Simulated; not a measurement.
`N#[C][Sn]([F])([F])[F]` + `CO[SiH](N)F` → `[NH2][Sn]([F])([F])[F]` + `CO[SiH](F)C#N`  (redistribution)

Isolated molecules relaxed with PBE0-D4/def2-TZVP; ΔE leaves out vibrations. CCSD(T)/CBS adds triple-zeta CCSD(T) − MP2 to the extrapolated MP2 energy (def2 sets, frozen cores). DFT in def2-TZVPP. def2 core potentials past Kr. For Sn outer-core shells are correlated without core-valence functions, which leaves a few kJ/mol of doubt a bond. One conformer a species, not always the lowest.

| level | ΔE (kJ/mol) | difference from CCSD(T)/CBS |
| --- | --- | --- |
| PBE-D4 | 9.1 | -4.7 |
| revPBE-D4 | 9.4 | -4.4 |
| BLYP-D4 | 7.8 | -6.0 |
| r2SCAN-D4 | 12.7 | -1.1 |
| B97M-V | 17.1 | 3.3 |
| PBE0-D4 | 13.3 | -0.5 |
| r2SCANh-D4 | 14.0 | 0.2 |
| BHLYP-D4 | 16.2 | 2.4 |
| PBE-QIDH | 16.2 | 2.4 |
| BLYP | 7.8 | -6.0 |
| PBE0 | 13.6 | -0.2 |
| HF/def2-SVP | 19.6 | 5.8 |
| CCSD(T)/def2-SVP | 15.5 | 1.7 |
| MP2/def2-TZVPP | 14.2 | 0.4 |
| CCSD/def2-TZVPP | 17.4 | 3.6 |
| CCSD/CBS(def2) | 15.0 | 1.2 |
| CCSD(T)/CBS | 13.8 | 0 |

Largest T1 diagnostic among the species: 0.015.

From r2SCAN to r2SCAN0 (25 % exact exchange), in def2-TZVPP and without D4, ΔE moves by +3.2 kJ/mol. In def2-TZVPP, CCSD(T) changes the Hartree–Fock value by −3.7 kJ/mol (the triples alone add −1.2 kJ/mol) and MP2 changes it by −5.8 kJ/mol.

CCSD(T)/CBS has its own doubt, a few kJ/mol and more with outer-core shells, so smaller differences from it don't rank the levels.

Wall-clock times of runs on species here (6 to 11 atoms): BLYP-D4/def2-TZVPP single point (4 runs), 1.4 to 2 s each; PBE0-D4/def2-TZVPP single point (4 runs), 1.5 to 3.1 s each; B97M-V/def2-TZVPP single point (4 runs), 4.2 to 10 s each; CCSD(T)/def2-TZVPP single point (4 runs), 45 s to 3.6 min each. They ran on 4 threads of Arm Neoverse V1 or Arm Neoverse V2 (where recorded). Some hosts were shared, and the program was a development build.
